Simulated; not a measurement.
Sg+, configuration [Rn] 5f14 6d3 7s1 7p1 (not the ground configuration). Method: scalar-relativistic Kohn-Sham, r2SCAN, spin-polarised, spherical densities, finite nucleus; open shells are filled with parallel spins first (spin-orbit coupling, left out, can overturn this in heavy ions); meta-GGA in the generalised Kohn-Sham scheme; Fermi nuclear charge, rms radius 5.97 fm (estimated from 0.836 A^(1/3) + 0.57 fm); computed with a radial shooting solver on a logarithmic mesh with Libxc functionals.

Unscreened Slater integrals over Kohn-Sham orbitals (hartree). They are taken over the spin-up orbitals.

\begin{tabular}{lr}
integral & value \\ \hline
F0(7p,7p) & 0.24170 \\
F2(7p,7p) & 0.13231 \\
F0(7p,6d) & 0.28786 \\
F2(7p,6d) & 0.11099 \\
G1(7p,6d) & 0.066346 \\
G3(7p,6d) & 0.050419 \\
F0(7p,7s) & 0.27280 \\
G1(7p,7s) & 0.14531 \\
F0(7p,5f) & 0.31510 \\
F2(7p,5f) & 0.046621 \\
G2(7p,5f) & 0.011915 \\
G4(7p,5f) & 0.010647 \\
F0(6d,6d) & 0.42855 \\
F2(6d,6d) & 0.22526 \\
F4(6d,6d) & 0.14913 \\
F0(6d,7s) & 0.36435 \\
G2(6d,7s) & 0.13858 \\
F0(6d,5f) & 0.54137 \\
F2(6d,5f) & 0.15499 \\
F4(6d,5f) & 0.076687 \\
G1(6d,5f) & 0.063166 \\
G3(6d,5f) & 0.052228 \\
G5(6d,5f) & 0.040785 \\
F0(7s,7s) & 0.32981 \\
F0(7s,5f) & 0.42002 \\
G3(7s,5f) & 0.020341 \\
F0(5f,5f) & 1.0499 \\
F2(5f,5f) & 0.52777 \\
F4(5f,5f) & 0.34828 \\
F6(5f,5f) & 0.25731 \\
\end{tabular}

Derived for the open shells (J is the average intra-shell exchange parameter used in DFT+U). 6d: Racah B = F2/49 - 5 F4/441 = 0.002906 hartree, C = 35 F4/441 = 0.01184 hartree, C/B = 4.07, F4/F2 = 0.662, J = (F2 + F4)/14 = 0.02674 hartree. 7p: J = F2/5 = 0.02646 hartree.

The calculation behind this needed 0.41 s (wall time) on one thread (processor not recorded).
